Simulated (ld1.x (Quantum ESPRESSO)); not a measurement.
# Cutoff test, californium (Cf), PAW

ld1.x (Quantum ESPRESSO) 7.5 input, shortened:

```
&input
   title='Cf', zed=98., rel=1, dft='PZ', iswitch=3,
   config='[Rn] 5f10 6d1 7s1 7p0'
 /
 &inputp
   pseudotype=3, lpaw=.true., tm=.true., lloc=-2, rcloc=2.40,
   nlcc=.true., new_core_ps=.true., rcore=0.65,
   which_augfun='PSQ', rmatch_augfun_nc=.true.
 /
8
6S  1  0   2.00   0.00  1.65  1.80  0.0
7S  2  0   1.00   0.00  1.65  1.80  0.0
6P  2  1   6.00   0.00  2.20  2.25  0.0
7P  3  1   0.00   0.00  2.20  2.25  0.0
6D  3  2   1.00   0.00  2.05  2.85  0.0
6D  3  2   0.00   0.75  2.05  2.85  0.0
5F  4  3  10.00   0.00  1.00  1.15  0.0
5F  4  3   0.00   0.30  1.00  1.15  0.0
 &test
   configts(1)='5f10 6s2 6p6 6d1 7s1 7p0'
 /
```

The pseudo-atom Hamiltonian at the reference potential is diagonalised in spherical Bessel functions j_l(qr) that vanish at 20 bohr, with q² up to the cutoff. All-electron valence levels (Ry): 6s -4.1401, 7s -0.3093, 6p -1.7741, 7p -0.0790, 6d -0.0701, 5f -0.2955.

Q: How do the lowest levels (Ry) of each channel move with the cutoff, and are there ghosts?

A:

```json
{"cutoff (Ry)": "8", "s #1": "-4.0456", "s #2": "-0.2989", "p #1": "-1.7138", "p #2": "-0.0719", "d #1": "-0.0643", "f #1": "0.0830", "Σ f·Δε (mRy)": "4353.4"}
{"cutoff (Ry)": "21", "s #1": "-4.1398", "s #2": "-0.3091", "p #1": "-1.7738", "p #2": "-0.0788", "d #1": "-0.0701", "f #1": "0.0830", "Σ f·Δε (mRy)": "3788.7"}
{"cutoff (Ry)": "45", "s #1": "-4.1401", "s #2": "-0.3093", "p #1": "-1.7741", "p #2": "-0.0789", "d #1": "-0.0701", "f #1": "0.0828", "Σ f·Δε (mRy)": "3785.0"}
{"cutoff (Ry)": "90", "s #1": "-4.1401", "s #2": "-0.3093", "p #1": "-1.7741", "p #2": "-0.0789", "d #1": "-0.0701", "f #1": "-0.2819", "Σ f·Δε (mRy)": "137.6"}
{"cutoff (Ry)": "160", "s #1": "-4.1401", "s #2": "-0.3093", "p #1": "-1.7741", "p #2": "-0.0789", "d #1": "-0.0701", "f #1": "-0.2953", "Σ f·Δε (mRy)": "3.7"}
{"cutoff (Ry)": "300", "s #1": "-4.1401", "s #2": "-0.3093", "p #1": "-1.7741", "p #2": "-0.0789", "d #1": "-0.0701", "f #1": "-0.2956", "Σ f·Δε (mRy)": "0.4"}
{"cutoff (Ry)": "400", "s #1": "-4.1401", "s #2": "-0.3093", "p #1": "-1.7741", "p #2": "-0.0789", "d #1": "-0.0701", "f #1": "-0.2956", "Σ f·Δε (mRy)": "0.0"}
```

Result: no extra level below or beside the all-electron valence levels (s, p, d, f tested); 10 mRy is reached at 160 Ry and 1 mRy at 230 Ry.

Cost: the run behind this took 3 s on one thread (processor not recorded).
